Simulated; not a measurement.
The same path of CH₄O₂Si (8 atoms, charge 0, multiplicity 1) was run 3 times with different band settings. Lost on the way: C3–O4, C3–H8. Made: O4–H8.

All numbers below come from RKS B3LYP/def2-SVP.

Relaxed end points:

```xyz
8
Properties=species:S:1:pos:R:3
O -1.414 1.232 -0.536
Si 0.014 0.715 0.108
C 0.511 -1.016 0.366
O 1.047 -0.237 -0.800
H -1.897 0.629 -1.116
H 0.560 1.862 0.852
H -0.117 -1.865 0.054
H 1.296 -1.321 1.073
```

```xyz
8
Properties=species:S:1:pos:R:3
O -1.141 1.229 -0.743
Si -0.109 0.488 0.321
C -0.036 -1.208 0.944
O 1.125 -0.398 -0.528
H -1.652 0.663 -1.335
H 0.420 1.602 1.133
H -0.596 -1.922 0.308
H 1.989 -0.454 -0.098
```

Common settings: spring 5.0 eV/Å²; start path through a guess of the saddle point; force threshold 0.05 eV/Å; iteration limit 60; end points relaxed.

| run | movable images | climbing image | optimiser |
| --- | --- | --- | --- |
| 1 | 7 | yes | quadratic models (default) |
| 2 | 1 | yes | quadratic models (default) |
| 3 | 7 | from the first iteration | fire |

(1) What does each run give, and how far can it be trusted?

Answers

(1) Run 1: converged after 9 iterations, highest image 2.895 eV above the first end. A vibrational analysis at the climbing image gives one clearly imaginary mode, 1347i cm⁻¹: a first-order saddle point.
Run 2: converged after 10 iterations, highest image 2.895 eV above the first end. Neighbouring images differ by up to 2.9 eV, so the band resolves the path poorly. Another band between the same ends (7 images) ends at a top of the same energy, where a vibrational analysis finds 1 clearly imaginary mode. So few images can step over the top or miss a turn of the path.
Run 3: converged after 41 iterations, highest image 2.896 eV above the first end. Another band between the same ends (7 images) ends at a top of the same energy, where a vibrational analysis finds 1 clearly imaginary mode.
The orbitals stay closed-shell, which can raise the energy where a bond breaks towards radicals; this wasn't checked here.

Wall-clock times: B3LYP/def2-SVP relaxation (2 runs, 8 atoms), 24 to 39 s each; B3LYP/def2-SVP vibrational analysis, 85 s; B3LYP/def2-SVP path search (3 runs, 8 atoms), 32 s to 11 min each. They ran on one thread of Arm Neoverse V1. Launch command: `dft run input.yaml --threads 1 --pin off --max-ram 2048MiB --backend cpu --events-out ev --progress --plain --runs-dir out`. This isn't a like-for-like benchmark. The hosts were shared, so the times are rough. The program was a development build.
